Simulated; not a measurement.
# Abstraction of H: Si(CH3)Cl3 + C2H5Mg → Si(CH2)Cl3 + C2H6Mg

Species: Si(CH3)Cl3 (methyltrichlorosilane), singlet; C2H5Mg `C[CH2][Mg]`, doublet; Si(CH2)Cl3, doublet; C2H6Mg `C[CH2][MgH]`, singlet. A radical takes H: the energy is the difference in strength between the C–H bond broken and the Mg–H bond made.

Shapes, held fixed at every level: PBE0-D4/def2-TZVP. Programs: an electronic-structure code. The zero-point and thermal change to 298 K, harmonic and unscaled (PBE0-D4/def2-TZVP), is -19.0 kJ/mol.

Task: Estimate ΔH(298 K) of this reaction.

Result: The highest level, CCSD(T)/def2-TZVPP, gives ΔH(298 K) = +140.4 kJ/mol; the levels span +134.6 to +142.2. The column of differences is taken from that level and isn't an error. No measured value is set beside it here. Open shells run unrestricted. Outer-core shells of Mg are correlated, in sets that cover them unevenly. Core time is wall time times threads, on shared x86 and Arm servers, and rough.

```tsv
level	kind	ΔH(298 K) (kJ/mol)	less CCSD(T)/def2-TZVPP	core time (sum over the molecules)
B3LYP-D4/def2-TZVPP	global hybrid	+142.2	+1.8	55 s
r2SCAN0-D4/def2-TZVPP	global hybrid	+137.6	-2.8	67 s
wB97M-V/def2-TZVPP	range-separated hybrid	+136.0	-4.4	2.1 min
wB97X-V/def2-TZVPP	range-separated hybrid	+134.6	-5.8	98 s
CCSD(T)/def2-SVP	coupled cluster or CI	+140.5	+0.1	49 s
CCSD/def2-TZVPP	coupled cluster or CI	+135.4	-5.0	–
CCSD(T)/def2-TZVPP	coupled cluster or CI	+140.4	0.0	24 min
```

Cost: 28 timed runs behind this (inputs of 7 to 9 atoms) took 1.7 s to 4.2 min of wall time each (median 6.8 s), on 2 to 4 threads of AMD EPYC 7B13 or AMD EPYC 7R13 (where recorded), plus one NVIDIA H100 GPU for one of the runs. Some hosts and some GPUs were shared, so the times are rough. The program was a development build.
